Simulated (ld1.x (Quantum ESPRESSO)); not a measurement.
PBE PAW dataset for Ce (Z = 58), scalar-relativistic all-electron reference.

cerium, PAW, made with ld1.x (Quantum ESPRESSO) 7.5 (PBE, scalar-relativistic). Core [Kr] 4d10, reference 4f2 5s2 5p6 5d0 6s2 6p0. Waves: 5s (bound): rcut 1.95, rcutus 2.15 bohr; 6s (bound): rcut 1.95, rcutus 2.15 bohr; 5p (bound): rcut 2.35, rcutus 3.20 bohr; 6p (bound, empty): rcut 2.35, rcutus 3.20 bohr; 5d (bound, empty): rcut 1.95, rcutus 2.60 bohr; 5d channel at 2.5 Ry: rcut 1.95, rcutus 2.60 bohr; 4f (bound): rcut 1.65, rcutus 1.80 bohr; 4f channel at 1.15 Ry: rcut 1.65, rcutus 1.80 bohr. Local part: all-electron potential smoothed inside 1.35 bohr (lloc = -2). Core correction: a·sin(br)/r model core, default radius (ld1.x builds one for every PAW set, though the input has nlcc=.false.). Augmentation charge: PSQ, inside the norm-conserving radii.

All-electron outer shells of the reference configuration (PBE, scalar-relativistic, ld1.x):

| shell | level (eV) | outermost node (bohr) | outermost maximum (bohr) |
| --- | --- | --- | --- |
| 4p | -204.41 | 0.33 | 0.62 |
| 4d | -104.18 | 0.31 | 0.66 |
| 5s | -37.54 | 0.76 | 1.39 |
| 5p | -20.80 | 0.81 | 1.57 |
| 6s | -3.42 | 1.86 | 3.91 |
| 5d | -2.12 | 0.93 | 2.32 |
| 6p | -1.26 | 2.23 | 5.15 |
| 4f | -0.63 | – | 0.72 |

Q: Is the overlap operator S = 1 + Σ q|β⟩⟨β| positive definite (Bessel basis up to 400 Ry)?

A: No: its lowest eigenvalue is -0.400, in the p channel, so the generalised eigenproblem breaks down once the basis is large enough.

Test run stopped at test 1 of 7 (negative rho).

The ghost test of this file was not conclusive. Its overlap operator is not positive definite in a basis up to 400 Ry (lowest eigenvalue p -0.40), so the file is unfit for use: the generalised eigenproblem breaks down once the basis is large enough, and its test numbers describe a broken file.

Timing: the run behind this needed 1.7 s on one thread (processor not recorded).
